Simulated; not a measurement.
Program: an electronic-structure code. Geometries: PBE0-D4/def2-TZVP. ΔE: electronic, gas phase. CCSD(T)/CBS is the MP2 limit (def2-TZVPP, def2-QZVPP) plus CCSD(T) − MP2 in def2-TZVPP, frozen cores. DFT in def2-TZVPP. B3LYP here is the variant with VWN-RPA as its local correlation; programs differ in this. HSE06 is defined as in plane-wave codes. For Se outer-core shells are correlated without core-valence functions, which leaves a few kJ/mol of doubt a bond. Scalar relativity is left out up to krypton. Each species was taken in one conformer, which may not be the lowest.

`C[SiH](Cl)[SeH]` + `CO[SiH2]F` → `F[SiH2]OC[SeH]` + `C[SiH2]Cl`  (formal exchange of groups at the Se–Si bond)

Task: Is it downhill or uphill in electronic energy at CCSD(T)/CBS, and by how much? (Best estimate.)

Result: the program gave: Uphill: ΔE = +107.7 kJ/mol.

Task: What do these levels give: LDA (SPW92), r2SCAN-D4, B3LYP-D4, BHLYP-D4, ωB97M-V, PBE-QIDH, BLYP, HSE06, BHLYP, LC-ωPBE, HF/def2-QZVPP, MP2/CBS(def2)? (An estimate is asked.)

Result: Computed: LDA (SPW92) 100.8, r2SCAN-D4 106.5, B3LYP-D4 103.1, BHLYP-D4 108.0, ωB97M-V 106.1, PBE-QIDH 109.9, BLYP 99.4, HSE06 107.8, BHLYP 107.3, LC-ωPBE 108.6, HF/def2-QZVPP 109.6, MP2/CBS(def2) 112.5 kJ/mol.

Largest T1 diagnostic among the species: 0.011.

From BLYP to BHLYP (50 % exact exchange), in def2-TZVPP and without D4, ΔE moves by +7.9 kJ/mol. At CCSD(T), def2-SVP lies −5.9 kJ/mol from the extrapolated value and def2-TZVPP −4.9 kJ/mol. Leaving LDA and LC-ωPBE aside and taking each functional with its dispersion term where it has one, the values, not all of them listed here, spread over 11.6 kJ/mol, from BLYP-D4 to r2SCAN0-D4.

Wall-clock times of runs on species here (8 to 10 atoms): BLYP-D4/def2-TZVPP single point (4 runs), 1.1 to 2.4 s each; BHLYP-D4/def2-TZVPP single point (4 runs), 2 to 3.4 s each; wB97M-V/def2-TZVPP single point (4 runs), 6.5 to 13 s each; PBE0-D4/def2-TZVP vibrational analysis (4 runs), 74 s to 2.2 min each. They ran on 2 to 4 threads of Intel Xeon Platinum 8488C or Intel Xeon Platinum 8581C (where recorded). Some hosts were shared with other jobs. The program was a development build.
